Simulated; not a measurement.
Values are calculated unless marked as measured or tabulated.
Question: Species: Ts. Configuration: [Rn] 5f14 6d10 7s2 7p5 (a chosen configuration; the ground configuration is not known). Level of theory: scalar-relativistic Kohn-Sham, r2SCAN, spin-polarised, spherical densities, finite nucleus; open shells are filled with parallel spins first (spin-orbit coupling, left out, can overturn this in heavy ions); meta-GGA in the generalised Kohn-Sham scheme; Fermi nuclear charge, rms radius 6.13 fm (estimated from 0.836 A^(1/3) + 0.57 fm) (a radial shooting solver on a logarithmic mesh with Libxc functionals). Some entries of the table are withheld. Estimate them.

| orbital | occ. | eigenvalue (eV) | r(max) (bohr) | <r> (bohr) |
|---|---|---|---|---|
| 1s up | 1 | -217488.6 | 0.004615 | 0.008965 |
| 1s down | 1 | -217488.6 | 0.004615 | 0.008965 |
| 2s up | 1 | -45368.69 | 0.03126 | 0.03773 |
| 2s down | 1 | -45368.69 | 0.03126 | 0.03773 |
| 2p up | 3 | -32884.56 | 0.02995 | 0.03920 |
| 2p down | 3 | -32884.56 | 0.02995 | 0.03920 |
| 3s up | 1 | -12326.14 | 0.09146 | 0.09918 |
| 3s down | 1 | -12326.14 | 0.09146 | 0.09918 |
| 3p up | 3 | -9011.519 | 0.1017 | 0.1105 |
| 3p down | 3 | -9011.513 | 0.1017 | 0.1105 |
| 3d up | 5 | -7184.339 | 0.08485 | 0.1026 |
| 3d down | 5 | -7184.333 | 0.08485 | 0.1026 |
| 4s up | 1 | -3623.416 | 0.2033 | 0.2115 |
| 4s down | 1 | -3623.405 | 0.2033 | 0.2115 |
| 4p up | 3 | -2552.006 | 0.2316 | 0.2413 |
| 4p down | 3 | -2551.996 | 0.2316 | 0.2413 |
| 4d up | 5 | -1855.738 | 0.2349 | 0.2498 |
| 4d down | 5 | -1855.727 | 0.2349 | 0.2498 |
| 4f up | 7 | -1235.103 | 0.1975 | 0.2361 |
| 4f down | 7 | -1235.091 | 0.1975 | 0.2361 |
| 5s up | 1 | -993.4931 | 0.4040 | 0.4155 |
| 5s down | 1 | -993.4618 | 0.4040 | 0.4155 |
| 5p up | 3 | -635.3189 | 0.4686 | 0.4857 |
| 5p down | 3 | -635.2956 | 0.4686 | 0.4857 |
| 5d up | 5 | -376.4745 | 0.5134 | 0.5440 |
| 5d down | 5 | -376.4484 | 0.5134 | 0.5439 |
| 6s up | 1 | -208.6749 | 0.7852 | 0.8243 |
| 6s down | 1 | -208.6055 | 0.7851 | 0.8244 |
| 5f up | 7 | -142.2105 | 0.5549 | 0.6251 |
| 5f down | 7 | -142.1745 | 0.5548 | 0.6251 |
| 6p up | 3 | (1) | 0.9548 | 1.027 |
| 6p down | 3 | (2) | 0.9550 | 1.027 |
| 6d up | 5 | -32.0878 | 1.179 | 1.352 |
| 6d down | 5 | -31.9913 | 1.178 | 1.347 |
| 7s up | 1 | -25.5586 | 1.683 | 1.887 |
| 7s down | 1 | -25.0495 | 1.674 | 1.872 |
| 7p up | 3 | -6.7375 | 2.371 | (3) |
| 7p down | 2 | -5.9612 | 2.371 | (4) |

Answer: 
(1) 6p up eigenvalue (eV): -105.2713
(2) 6p down eigenvalue (eV): -105.2447
(3) 7p up <r> (bohr): 2.824
(4) 7p down <r> (bohr): 2.858

Timing: the run behind this took 0.35 s on one thread (processor not recorded).
